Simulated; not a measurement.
Reactions of C$_{3}$H$_{9}$NSn (`C[CH](C)[Sn][NH2]`).

Calculated with an electronic-structure code (gas phase, PBE0-D4/def2-TZVP geometries, no zero-point term in ΔE). CBS: MP2 limit from def2 TZ/QZ plus the TZ coupled-cluster correction, frozen cores. This one scheme is used for every species. Functionals use def2-TZVPP. Triplets are unrestricted, without spin–orbit coupling. Elements past krypton have def2 core potentials. For Sn outer-core shells are correlated without core-valence functions, which leaves a few kJ/mol of doubt a bond. Each species was taken in one conformer, which may not be the lowest.

```csv
reaction,ωB97M-V (kJ/mol),CCSD/CBS(def2) (kJ/mol),r2SCAN-D4 (kJ/mol),MP2/CBS(def2) (kJ/mol),CCSD(T)/CBS(def2) (kJ/mol)
`C[CH](C)[Sn][NH2]` + H₂O → `C[CH](C)[Sn][OH]` + NH₃,-22,-19,-23,-17,-18
`C[CH](C)[Sn][NH2]` + HCl → `C[CH](C)[Sn][Cl]` + NH₃,-99,-100,-98,-100,-97
`C[CH](C)[Sn][NH2]` + H–F → `C[CH](C)[Sn][F]` + NH₃,-66,-61,-66,-53,-57
`C[CH](C)[Sn][NH2]` → `[CH2]` (triplet) + `C[CH2][Sn][NH2]`,433,421,408,448,433
`C[CH](C)[Sn][NH2]` + CH₃SH → `C[S][Sn][NH2]` + `CCC`,-135,-135,-143,-137,-134
`C[CH](C)[Sn][NH2]` + `CO[SiH2]S` → `CO[SiH2]SC` + `C[CH2][Sn][NH2]`,0,2,-1,2,2
`C[CH](C)[Sn][NH2]` + HCl → `[NH2][Sn][Cl]` + `CCC`,-186,-185,-191,-181,-179
`C[CH](C)[Sn][NH2]` + `CC(Cl)Cl` → `CCC(Cl)Cl` + `C[CH2][Sn][NH2]`,-6,-5,-4,-3,-4
`C[CH](C)[Sn][NH2]` + H–F → `[NH2][Sn][F]` + `CCC`,-159,-152,-163,-141,-146
`C[CH](C)[Sn][NH2]` + H₂ → `C[CH2][Sn][NH2]` + CH₄,-74,-75,-73,-65,-70
```

Largest T1 diagnostic: 0.017, for `[NH2][Sn][F]`.

Wall times of runs on species here (2 to 14 atoms): PBE0-D4/def2-TZVPP single point (21 runs), 0.05 to 12 s each on 2 to 8 threads, plus one NVIDIA H100 GPU for one of the runs; PBE0-D4/def2-TZVP vibrational analysis (21 runs), 0.15 s to 5.3 min each on 2 to 8 threads, plus one NVIDIA H100 GPU for 2 of the runs. They ran on various AMD EPYC, Arm Neoverse and Intel Xeon processors (where recorded). Some hosts and some GPUs were shared with other jobs. The program was a development build.
